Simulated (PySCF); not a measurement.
C₃H₆BF₂N, singlet, geometry from GFN2-xTB, atoms displaced at random by about 0.08 Å a coordinate; R2SCAN/STO-3G, gradient run with PySCF.

Input for PySCF:
```python
from pyscf import gto, scf, dft

mol = gto.Mole()
mol.atom = '''
    B     0.65330372   -0.81192068   -0.40708965
    F     1.29359853   -0.05603420   -1.24122918
    F     1.18788699   -0.61814412    1.16725823
    C     0.34132948   -2.31737351   -0.63379532
    H    -0.29862751   -2.26607416   -1.48156731
    H    -0.48228588   -2.72423599    0.23158773
    H     1.03811476   -3.00193701   -0.74972173
    C    -1.63424780    2.47972792    0.65573719
    C    -1.14478165    1.32644666    0.33516960
    N    -0.55436763    0.25738367    0.16203563
    H    -2.80804763    2.44232615    0.34765315
    H    -1.36324926    3.20029531   -0.15193997
    H    -1.32880878    2.79905864    1.48431641
'''
mol.basis = 'sto-3g'
mol.verbose = 3
mol.build()

mf = dft.RKS(mol)
mf.xc = 'r2scan'
mf.grids.level = 0
mf.kernel()
g = mf.nuc_grad_method()
g.grid_response = True
grad = g.kernel()
```

Q: What does PySCF print? Leave out banner, timings and long lists.

A: 
```
converged SCF energy = -391.686197642664
--------------- RKS gradients ---------------
         x                y                z
0 B    -0.0292210287     0.0053205854    -0.1598037594
1 F    -0.0444377507    -0.0367701797     0.0485757561
2 F     0.0246195317     0.0004229945     0.0752004760
3 C     0.1750204616    -0.0476969738    -0.0800377808
4 H     0.0168173429     0.0183388292     0.0376631644
5 H    -0.0654024455    -0.0275108067     0.0550685558
6 H    -0.0903625476     0.0756365283     0.0136012132
7 C     0.1922457438    -0.1102530977     0.1782639316
8 C    -0.1227418029     0.2527634838     0.0599680442
9 N     0.0466684342    -0.0383375845     0.0058103760
10 H    -0.0492255836    -0.0077867124    -0.0435078027
11 H    -0.0121975530    -0.0055947199    -0.0068924188
12 H    -0.0417828023    -0.0785323464    -0.1839097555
----------------------------------------------
```
